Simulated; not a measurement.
Reactions of H₆O₂SSi₂ (`O[SiH2]O[SiH2]S`).

Program: an electronic-structure code. Geometries: PBE0-D4/def2-TZVP. ΔE: electronic, gas phase. CCSD(T)/CBS is the MP2 limit (def2-TZVPP, def2-QZVPP) plus CCSD(T) − MP2 in def2-TZVPP, frozen cores. This one scheme is used for every species. For Ge outer-core shells are correlated without core-valence functions, which leaves a few kJ/mol of doubt a bond. Scalar relativity is left out up to krypton. Each species was taken in one conformer, which may not be the lowest.

(1) Order these by ΔE at CCSD(T)/CBS, lowest first. (An estimate is asked.)
A. `O[SiH2]O[SiH2]S` + `C[SiH](O)F` → `C[SiH](F)O[SiH2]O` + `O[SiH2]S`
B. `O[SiH2]O[SiH2]S` + `[SiH3][SiH2]S` → `O[SiH2]O[SiH2][SiH3]` + `S[SiH2]S`
C. `O[SiH2]O[SiH2]S` + `[SiH3]C1B[SiH2]1` → `[SiH3]O[SiH2]S` + `OB1[SiH2]C1[SiH3]`
D. `O[SiH2]O[SiH2]S` + `CS[SiH2][GeH3]` → `CS[SiH2][SiH2]S` + `O[SiH2][O][GeH3]`
E. `O[SiH2]O[SiH2]S` + `BNC` → `BN(C)[SiH2]S` + `O[SiH2]O`
F. `O[SiH2]O[SiH2]S` → `O[SiH2]O` + `[SiH]S`

Largest T1 diagnostic: 0.016, for `[SiH]S`.

Results:

(1) C (-2.6 kcal/mol), A (-0.2 kcal/mol), B (+4.6 kcal/mol), E (+19.2 kcal/mol), D (+22.8 kcal/mol), F (+67.2 kcal/mol).

Wall times of runs on species here: PBE0-D4/def2-TZVP vibrational analysis (13 runs), 27 s to 5.7 min each. They ran on 2 to 4 threads of various AMD EPYC, Arm Neoverse and Intel Xeon processors (where recorded). Some shared hosts; development build.
